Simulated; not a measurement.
**What each rung costs, and what it gives**

Saddle point of CH$_{6}$AlNO$_{2}$, closed shell (CH₆AlNO₂ ([CH3][NH][Al]([OH])[OH]) → AlHO₂ ([O][Al][OH]) + CH₅N ([CH3][NH2]) (still joined by a long Al–N bond); bonds formed: N2–H5; bonds broken: O4–H5; bonds weakened to dative contacts: Al1–N2), PBE0-D4/def2-TZVP structure:

| atom | x (Å) | y (Å) | z (Å) |
| --- | --- | --- | --- |
| Al1 | 1.1721 | -0.4425 | 0.8753 |
| N2 | 0.1697 | 0.3531 | -0.5815 |
| C3 | -1.2745 | 0.5671 | -0.5540 |
| O4 | 1.7028 | 1.0817 | 1.1797 |
| H5 | 0.8218 | 1.1435 | 0.0395 |
| O6 | 1.1689 | -2.0699 | 1.3059 |
| H7 | 0.5086 | 0.2510 | -1.5302 |
| H8 | -1.5685 | 1.3968 | -1.2015 |
| H9 | -1.5778 | 0.8197 | 0.4643 |
| H10 | -1.8262 | -0.3252 | -0.8615 |
| H11 | 0.7032 | -2.7751 | 0.8640 |

Barriers are electronic and count from the start structure reached by relaxing down the imaginary mode.

Program: an electronic-structure code. Basis: as named in each row. Cores are frozen in the correlated methods. B3LYP uses VWN-RPA correlation. Extrapolation: Hartree–Fock as exp(−7.88 √X), correlation as X^−2.97.

Times are rough, for one single point on 4 threads of a shared host (Arm Neoverse V1).

The estimate by CCSD(T) at an estimated basis limit (MP2 extrapolated from triple and quadruple zeta, plus CCSD(T) − MP2 in triple zeta) is 52.05 kcal/mol.

```json
{"method": "HF", "basis": "STO-3G", "time (s)": "under 1", "barrier (kcal/mol)": "92.69", "method less estimate": "40.64"}
{"method": "PBE-D4", "basis": "STO-3G", "time (s)": "under 1", "barrier (kcal/mol)": "37.29", "method less estimate": "-14.76"}
{"method": "SPW92", "basis": "def2-SVP", "time (s)": "under 1", "barrier (kcal/mol)": "37.60", "method less estimate": "-14.45"}
{"method": "B3LYP-D4", "basis": "6-31G", "time (s)": "under 1", "barrier (kcal/mol)": "46.87", "method less estimate": "-5.17"}
{"method": "PBE-D4", "basis": "def2-SVP", "time (s)": "under 1", "barrier (kcal/mol)": "40.97", "method less estimate": "-11.08"}
{"method": "PBE0-D4", "basis": "def2-SVP", "time (s)": "under 1", "barrier (kcal/mol)": "47.85", "method less estimate": "-4.19"}
{"method": "SPW92", "basis": "def2-TZVPP", "time (s)": "1", "barrier (kcal/mol)": "40.25", "method less estimate": "-11.79"}
{"method": "PBE-D4", "basis": "def2-TZVPP", "time (s)": "2", "barrier (kcal/mol)": "43.33", "method less estimate": "-8.71"}
{"method": "BLYP-D4", "basis": "def2-TZVPP", "time (s)": "2", "barrier (kcal/mol)": "45.67", "method less estimate": "-6.38"}
{"method": "BHLYP-D4", "basis": "def2-TZVPP", "time (s)": "2", "barrier (kcal/mol)": "56.88", "method less estimate": "4.83"}
{"method": "B3LYP-D4", "basis": "def2-TZVPP", "time (s)": "3", "barrier (kcal/mol)": "50.36", "method less estimate": "-1.68"}
{"method": "PBE0-D4", "basis": "def2-TZVPP", "time (s)": "3", "barrier (kcal/mol)": "49.34", "method less estimate": "-2.71"}
{"method": "CAM-B3LYP-D4", "basis": "def2-TZVPP", "time (s)": "3", "barrier (kcal/mol)": "51.85", "method less estimate": "-0.19"}
{"method": "wB97M-V", "basis": "def2-SVP", "time (s)": "4", "barrier (kcal/mol)": "50.07", "method less estimate": "-1.98"}
{"method": "r2SCAN0-D4", "basis": "def2-TZVPP", "time (s)": "4", "barrier (kcal/mol)": "52.18", "method less estimate": "0.13"}
{"method": "r2SCAN-D4", "basis": "def2-TZVPP", "time (s)": "4", "barrier (kcal/mol)": "48.10", "method less estimate": "-3.95"}
{"method": "CCSD(T)", "basis": "def2-SVP", "time (s)": "5", "barrier (kcal/mol)": "51.23", "method less estimate": "-0.82"}
{"method": "B2PLYP", "basis": "def2-TZVPP", "time (s)": "6", "barrier (kcal/mol)": "50.11", "method less estimate": "-1.93"}
{"method": "PBE-QIDH", "basis": "def2-TZVPP", "time (s)": "6", "barrier (kcal/mol)": "51.60", "method less estimate": "-0.44"}
{"method": "wB97X-V", "basis": "def2-TZVPP", "time (s)": "8", "barrier (kcal/mol)": "52.00", "method less estimate": "-0.05"}
{"method": "RPA on PBE", "basis": "def2-TZVPP", "time (s)": "8", "barrier (kcal/mol)": "50.31", "method less estimate": "-1.73"}
{"method": "wB97M-V", "basis": "def2-TZVPP", "time (s)": "8", "barrier (kcal/mol)": "51.50", "method less estimate": "-0.55"}
{"method": "B97M-V", "basis": "def2-TZVPP", "time (s)": "10", "barrier (kcal/mol)": "52.00", "method less estimate": "-0.04"}
{"method": "MP2", "basis": "def2-QZVPP", "time (s)": "21", "barrier (kcal/mol)": "49.78", "method less estimate": "-2.27"}
{"method": "CCSD(T)", "basis": "def2-TZVPP", "time (s)": "160", "barrier (kcal/mol)": "51.72", "method less estimate": "-0.33"}
```

All methods are single points on the PBE0-D4 structures.

The T1 diagnostic stays at or below 0.019.

Labels in which every atom is bracketed show which atoms are joined, not bond orders.
